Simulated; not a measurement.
All-electron atom: Kr3+ in [Ar] 3d10 4s2 4p2 5p1 (not the ground configuration).

Method: non-relativistic Kohn-Sham, r2SCAN, spin-polarised, spherical densities, point nucleus; open shells are filled with parallel spins first; meta-GGA in the generalised Kohn-Sham scheme; computed with a radial shooting solver on a logarithmic mesh with Libxc functionals.

Energy parts (hartree):
total: -2749.95934
kinetic: 2748.50767
electron-nucleus: -6517.31425
Hartree: 1112.87452
exchange-correlation: -94.02729

Orbitals (lengths in bohr, moments of r in powers of bohr; <r^-3> diverges for s and p1/2):
orbital,occ.,eigenvalue (hartree),<r^-3>,<r^2>
1s up,1,-513.8993,-,0.002415
1s down,1,-513.8867,-,0.002415
2s up,1,-68.69274,-,0.04144
2s down,1,-68.69040,-,0.04144
2p up,3,-62.23419,1389,0.03200
2p down,3,-62.22456,1389,0.03200
3s up,1,-11.35436,-,0.3343
3s down,1,-11.34392,-,0.3342
3p up,3,-9.03149,204.7,0.3456
3p down,3,-9.01809,204.5,0.3450
3d up,5,-4.88977,26.98,0.3730
3d down,5,-4.87222,27.08,0.3691
4s up,1,-2.42849,-,2.401
4s down,1,-2.28591,-,2.418
4p up,2,-1.84572,25.09,2.952
4p down,0,-1.70284,25.34,2.940
5p up,1,-0.69508,5.051,15.75

The highest occupied level is 5p up at -18.914 eV. The configuration is held as typed, so some empty levels lie below it. The spin density at the nucleus is -0.1807 e/bohr^3 (1s -0.4559, 2s 0.2057, 3s 0.4537, 4s -0.3841), a Fermi contact field of -9.47 T. Summed over all electrons, <r^2> = 33.20 bohr^2, which gives a Langevin (diamagnetic) susceptibility term of -26.3 x 10^-6 cm^3/mol. Spin moment in Bohr magnetons: 3. Virial ratio -V/T = 2.00053. The density falls to 0.001 e/bohr^3 at r = 4.55 bohr. The electron density at the nucleus is 3.226e+04 e/bohr^3.

The calculation behind this took 0.17 s of wall time on one thread (processor not recorded).
